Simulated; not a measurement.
`CB1CN1` + HBr → `BrB1CN1` + CH₄ at 600 K and 1 bar (ligand exchange at a B–C bond).

Gas-phase electronic energies from the program, PBE0-D4/def2-TZVP geometries. CCSD(T)/CBS adds triple-zeta CCSD(T) − MP2 to the extrapolated MP2 energy (def2 sets, frozen cores). This one scheme is used for every species. For Br outer-core shells are correlated without core-valence functions, which leaves a few kJ/mol of doubt a bond. Scalar relativity is left out up to krypton.

```
  species  CCSD(T)/CBS energy (Eh)  H − E (kJ/mol)  S (J/(mol·K))
 `CB1CN1`               -159.19868           265.4          373.5
      HBr              -2573.91920            33.5          219.1
`BrB1CN1`              -2692.68185           163.4          363.9
      CH₄                -40.46206           140.4          215.7
```

H − E and S are ideal-gas, rigid-rotor, harmonic terms from PBE0-D4/def2-TZVP. 1 Eh = 2625.50 kJ/mol, R = 8.31446 J/(mol·K).

**Question.** By hand: ΔE, ΔH, ΔS and ΔG.

**Answer.** ΔE = (-2692.68185) + (-40.46206) − (-159.19868) − (-2573.91920) = -0.02603 Eh = -68.3 kJ/mol. Δ(H − E) = 163.4 + 140.4 − 265.4 − 33.5 = 4.9, so ΔH = -63.4 kJ/mol. ΔS = 363.9 + 215.7 − 373.5 − 219.1 = -13.0 J/(mol·K). ΔG = -63.4 − 600 × (-13.0)/1000 = -55.6 kJ/mol.

**Question.** By hand: the equilibrium constant, and the temperature at which ΔG would vanish if ΔH and ΔS stayed fixed.

**Answer.** log₁₀ K = −ΔG/(RT ln 10) = 4.8. ΔG = 0 at ΔH/ΔS = 4877 K, far beyond where these terms or the molecules hold.

The number of gas molecules stays the same, so ΔS is small and ΔH decides. A doubt of 5 kJ/mol in ΔE shifts log₁₀ K by 0.4 here. These are equilibria of isolated gas molecules and say nothing of rates. Largest T1 diagnostic: 0.012 (customary marks: 0.02 for closed shells, 0.045 for open ones).

Wall-clock times of runs on species here (2 to 10 atoms): PBE0-D4/def2-TZVP relaxation (4 runs), 0.85 to 22 s each; PBE0-D4/def2-TZVP vibrational analysis (4 runs), 1.7 s to 2 min each. They ran on 2 threads of various AMD EPYC and Arm Neoverse processors (where recorded). Some hosts were shared, and the program was a development build.
